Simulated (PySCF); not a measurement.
## NMR data sheet: C5H7N3

```
Formula                               : C5H7N3
SMILES                                : C=Cn1cnnc1C
InChI                                 : InChI=1S/C5H7N3/c1-3-8-4-6-7-5(8)2/h3-4H,1H2,2H3
Point group of the computed structure : Cs
Degrees of unsaturation               : 4
Carbon signals                        : 5
Proton signals                        : 5
```

Structure with atom numbers: `[CH2:1]=[CH:2][n:3]1[cH:4][n:5][n:6][c:7]1[CH3:8]`; H(Xn) means a hydrogen on atom n. Ha(C1) is cis to N3; Hb(C1) is trans to N3.

Single conformer, isolated molecule, fast rotation and ring inversion assumed for equivalent nuclei, non-relativistic Hamiltonian. Shielding tensors at PBE0/pcSseg-1 (GIAO); structure optimised with GFN2-xTB; PySCF.

δ = σ(ref) − σ, references computed at the same level: TMS for 1H (31.72 ppm), 13C (186.93 ppm); NH3 for 15N (267.73 ppm).

```tsv
carbon	δC, type	δH (multiplicity)	HMBC from (2–3 bonds)	span of the C tensor (ppm)
C1	104.6, CH2	Hb(C1) 5.14 (m); Ha(C1) 5.59 (m)	H(C2)	188
C2	132.9, CH	6.89 (m)	H(C4), Ha(C1), Hb(C1)	201
C4	141.1, CH	8.30 (s)	H(C2)	166
C7	151.9, C	–	H(C4), H(C2), H(C8)	155
C8	12.5, CH3	2.52 (s)	–	25
```

Other nuclei:
| atoms | nucleus | environment | δ (ppm) | σ (ppm) |
| --- | --- | --- | --- | --- |
| N5 | 15N | pyridine-type nitrogen of an azole | 367.5 | -99.7 |
| N6 | 15N | pyridine-type nitrogen of an azole | 359.5 | -91.8 |
| N3 | 15N | pyrrole-type ring nitrogen | 214.5 | 53.2 |

1. Carbon types of the structure: 1 × C, 2 × CH, 1 × CH2, 1 × CH3, which accounts for all hydrogens.
2. δC 151.9: substituted aromatic carbon next to a ring nitrogen.
3. δC 141.1: aromatic CH between two ring heteroatoms.
4. δC 132.9: alkene CH; an sp2 carbon of a C=C bond.
5. δC 104.6: terminal =CH2 carbon; an sp2 carbon of a C=C bond.
6. δH 2.52: hydrogen on a methyl carbon on an aromatic ring; benzylic-type position, deshielded by the ring.

Shifts are as computed. Against solution values, carbons near 30 ppm lie about +3 ppm off and those near 130 ppm about +5 ppm. Of 1211 compounds with measured shifts, 218 miss one by over three times the rms of a fit or turn the order of signals round; such compounds aren't used in these exercises. Experimental scales use liquid or dissolved standards, which lie at an offset from isolated NH3 (liquid NH3: subtract about 20 ppm). Unscaled 15N shifts of sp2 nitrogen come out 20 to 40 ppm too high even then. Multiplicities follow the n + 1 count of equivalent neighbours, as no J values were calculated; m marks all less simple cases, F and P coupling included.

The PBE0/pcSseg-1 NMR shielding run behind this (15 atoms in its input) took 49 s on one thread of Arm Neoverse N1, with a peak memory of 0.85 GiB. The host was shared with other jobs, which can slow a run.
